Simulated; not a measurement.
Results of a calculation; reference values are marked as such.
Og I, 118 electrons, occupied as [Rn] 5f14 6d10 7s2 7p6 (a chosen configuration; the ground configuration is not known).

Level of theory: Dirac Kohn-Sham, BP86, spin-unpolarised, spherical densities, point nucleus (a radial shooting solver on a logarithmic mesh with Libxc functionals).

Energy parts (Ry):
| part | energy |
|---|---|
| total | -110406.6200 |
| kinetic | 177654.9354 |
| electron-nucleus | -324720.0844 |
| Hartree | 38254.7897 |
| exchange-correlation | -1596.2607 |

Orbitals (lengths in bohr, moments of r in powers of bohr; <r^-3> diverges for s and p1/2):
orbital	occ.	eigenvalue (Ry)	<r^-3>
1s1/2	2	-16528.70	-
2s1/2	2	-3458.242	-
2p1/2	2	-3348.680	-
2p3/2	4	-2248.758	91070
3s1/2	2	-937.7113	-
3p1/2	2	-890.8121	-
3p3/2	4	-621.8096	25430
3d3/2	4	-560.6257	4623
3d5/2	6	-518.8068	2921
4s1/2	2	-275.9866	-
4p1/2	2	-254.0396	-
4p3/2	4	-175.9934	7650
4d3/2	4	-145.8507	1375
4d5/2	6	-134.2675	833.4
4f5/2	6	-94.89939	230.6
4f7/2	8	-91.43356	206.3
5s1/2	2	-76.35586	-
5p1/2	2	-66.56373	-
5p3/2	4	-43.33301	2274
5d3/2	4	-30.27529	376.4
5d5/2	6	-27.18525	223.4
5f5/2	6	-11.51474	49.25
5f7/2	8	-10.79673	43.40
6s1/2	2	-16.37868	-
6p1/2	2	-12.64044	-
6p3/2	4	-7.08560	514.2
6d3/2	4	-2.87132	63.97
6d5/2	6	-2.36217	36.12
7s1/2	2	-2.05051	-
7p1/2	2	-1.09194	-
7p3/2	4	-0.41226	50.65

The highest occupied level is 7p3/2 at -5.609 eV. Summed over all electrons, <r^2> = 98.66 bohr^2, which gives a Langevin (diamagnetic) susceptibility term of -78.1 x 10^-6 cm^3/mol.

Run time: the run behind this needed 0.26 s of wall time on one thread (processor not recorded).
